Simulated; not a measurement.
Reactions of ClF$_{2}$GeHSe, SMILES `[F][Ge]([F])([Cl])[SeH]`.

Isolated molecules relaxed with PBE0-D4/def2-TZVP; ΔE leaves out vibrations. CCSD(T)/CBS is the MP2 limit (def2-TZVPP, def2-QZVPP) plus CCSD(T) − MP2 in def2-TZVPP, frozen cores. This one scheme is used for every species, atoms too. DFT in def2-TZVPP. B3LYP here is the variant with VWN-RPA as its local correlation; programs differ in this. Open shells (•) are unrestricted, without spin–orbit coupling. Spin–orbit coupling would lower the free atoms: a little for Cl, F; clearly for Ge, Se. Elements past krypton have def2 core potentials. Bonds to Ge, Se, Zr are less sure, by a few kJ/mol each and by 10 to 20 or more in all where they break to atoms, as the def2 sets lack core-valence functions. Scalar relativity is left out up to krypton. Each species was taken in one conformer, which may not be the lowest.

| reaction | CCSD(T)/CBS(def2) (kJ/mol) |
| --- | --- |
| `[F][Ge]([F])([Cl])[SeH]` + `COCC#N` → `N#[C][Ge]([F])([F])[Cl]` + `COC[SeH]` | 83 |
| `[F][Ge]([F])([Cl])[SeH]` → Cl• + 2 F• + Ge• + H• + Se• | 1913 |
| `[F][Ge]([F])([Cl])[SeH]` + `[F][Zr]([F])([F])[Cl]` → `[F][Ge]([F])([F])[Cl]` + `[F][Zr]([F])([Cl])[SeH]` | 82 |
| `[F][Ge]([F])([Cl])[SeH]` + `C=C(C)[SiH2]F` → `C=C([SeH])[SiH2]F` + `[CH3][Ge]([F])([F])[Cl]` | ? |
| `[F][Ge]([F])([Cl])[SeH]` + `BC#N` → `B[SeH]` + `N#[C][Ge]([F])([F])[Cl]` | 18 |

Fill in the missing values. (Best estimate.)

Computed: `[F][Ge]([F])([Cl])[SeH]` + `C=C(C)[SiH2]F` → `C=C([SeH])[SiH2]F` + `[CH3][Ge]([F])([F])[Cl]`: +37.1 kJ/mol.

Largest T1 diagnostic: 0.017, for `[F][Zr]([F])([F])[Cl]`.

Wall times of runs on species here (5 to 12 atoms): PBE0-D4/def2-TZVPP single point (12 runs), 0.7 to 7.5 s each on 2 to 4 threads; CCSD(T)/def2-TZVPP single point (12 runs), 2 s to 5.1 min each on 2 to 4 threads, plus one NVIDIA H100 GPU for one of the runs. They ran on various Arm Neoverse and Intel Xeon processors (where recorded). Some hosts and some GPUs were shared, and the program was a development build.
